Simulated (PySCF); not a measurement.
These 8 structures share the formula C8H11N. Level of theory: PySCF 2.14.0, PBE0-D3(BJ)/def2-SVP geometry optimisation, gas phase. Energies are electronic, without zero-point or thermal terms, for one conformer each. No frequencies were run at this level. Point groups hold within 0.08 Å.

**Question.** Rank from lowest to highest electronic energy at this level (kJ/mol).
A. `[CH3:1][CH2:2][c:3]1[cH:4][cH:5][cH:6][cH:7][c:8]1[NH2:9]` with C1–C2–C3–C4 -98°
B. `[CH3:1][CH:2]([CH3:3])[c:4]1[cH:5][cH:6][cH:7][cH:8][n:9]1` with C1–C2–C4–C5 118° (2-isopropylpyridine)
C. `C(#N)[C@@H]1C[C@@H]2CC[C@H]1C2`
D. `[CH3:1][CH2:2][CH2:3][c:4]1[cH:5][cH:6][cH:7][cH:8][n:9]1` with C1–C2–C3–C4 -62°, C2–C3–C4–C5 -83°
E. `[CH3:1][N:2]([CH3:3])[C@@:4]12[CH:5]=[CH:6][C@H:7]3[C@@H:8]1[C@@H:9]23` with C1–N2–C4–C5 -66°
F. `N#C[C@@H]1CC[C@H]2C[C@@H]1C2`
G. `[CH3:1]/[CH:2]=[CH:3]/[C:4]([C:5]#[N:6])=[CH:7]\[CH2:8][CH3:9]` with C2–C3–C4–C5 0°, C4–C7–C8–C9 -120°
H. `[CH2:1]=[CH:2][C:3](=[CH2:4])/[CH:5]=[CH:6]/[CH:7]=[N:8]/[CH3:9]` with C1–C2–C3–C4 -154°, C2–C3–C5–C6 19°, C5–C6–C7–N8 -179°

**Answer.** A (0.0), B (20.1), D (25.5), C (59.3), F (131.5), G (183.4), H (278.9), E (362.7).

As drawn, the lowest has an aromatic ring and an N–H bond, which the highest lacks; the highest has a three-membered ring and a C=C bond outside aromatic rings, which the lowest lacks. Neighbours about 10 kJ/mol apart or less (CC(C)c1ccccn1 and CCCc1ccccn1) can change places with a better method, another conformer or zero-point energy.

| SMILES | E (Eh) | E rel (kJ/mol) | dipole (D) | point group | A, B, C (MHz) |
| --- | --- | --- | --- | --- | --- |
| CCc1ccccc1N | -365.55687 | 0.0 | 1.91 | C1 | 2652, 1421, 999.2 |
| CC(C)c1ccccn1 | -365.54921 | 20.1 | 1.73 | Cs | 3426, 1133, 1043 |
| CCCc1ccccn1 | -365.54717 | 25.5 | 1.79 | C1 | 3342, 1108, 977.9 |
| N#C[C@@H]1C[C@@H]2CC[C@H]1C2 | -365.53427 | 59.3 | 4.14 | C1 | 3009, 1431, 1337 |
| N#C[C@@H]1CC[C@H]2C[C@@H]1C2 | -365.50680 | 131.5 | 4.17 | C1 | 3222, 1332, 1152 |
| C/C=C/C(C#N)=C\CC | -365.48700 | 183.4 | 4.33 | C1 | 1929, 962.7, 671.0 |
| C=CC(=C)/C=C/C=N/C | -365.45064 | 278.9 | 1.37 | C1 | 3709, 671.9, 576.8 |
| CN(C)[C@@]12C=C[C@H]3[C@@H]1[C@H]32 | -365.41872 | 362.7 | 0.47 | Cs | 3365, 1355, 1299 |

**Question.** As an exercise, what shares would exp(−E/RT) give at 1000 K from these electronic energies alone (no entropy, no degeneracies)?

**Answer.** RT = 8.314 kJ/mol: CCc1ccccc1N 88.0 %, CC(C)c1ccccn1 7.8 %, CCCc1ccccn1 4.1 %, N#C[C@@H]1C[C@@H]2CC[C@H]1C2 0.1 %, N#C[C@@H]1CC[C@H]2C[C@@H]1C2 under 0.1 %, C/C=C/C(C#N)=C\CC under 0.1 %, C=CC(=C)/C=C/C=N/C under 0.1 %, CN(C)[C@@]12C=C[C@H]3[C@@H]1[C@H]32 under 0.1 %.

Time and hardware: 8 timed runs behind this (PBE0-D3(BJ)/def2-SVP geometry optimisation; inputs of 20 atoms) needed 54 s to 8 min of wall time each (median 1.8 min), on one thread (processor not recorded).
